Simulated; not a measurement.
Values are calculated unless marked as measured or tabulated.
All-electron atom: Fm XCVI in [He] 2s2 2p1. Level of theory: Dirac Kohn-Sham, exchange-only PBE, spin-unpolarised, spherical densities, finite nucleus; open shells fill j = l - 1/2 first; Fermi nuclear charge, rms radius 5.89 fm (estimated from 0.836 A^(1/3) + 0.57 fm) (a radial shooting solver on a logarithmic mesh with Libxc functionals).

Radial electron density D(r) = 4 pi r^2 rho(r):

r (bohr)   D(r) (e/bohr)
0.0007237          23.29
0.0008769          29.54
0.001054           36.82
0.001267           45.51
0.001523           55.73
0.001831           67.48
0.002218           81.23
0.002666           95.47
0.003205           110.1
0.003852           124.1
0.00463            136.2
0.00561            145.0
0.006744           148.0
0.008106           144.3
0.009744           133.7
0.01181            116.3
0.01419            96.77
0.01706            78.62
0.0205             66.02
0.02465            61.01
0.02986            62.07
0.0359             63.75
0.04315            60.21
0.05186            48.96
0.06234            32.72
0.07554            16.69
0.0908             6.557
0.1091             1.842
0.1312            0.3467
0.1577           0.04050

D(r) has 2 maxima, at r = 0.00669, 0.0359 bohr, and minima at 0.0259 bohr, inside which lie 2.43 electrons.

Time and hardware: the run behind this needed 0.03 s of wall time on one thread (processor not recorded).
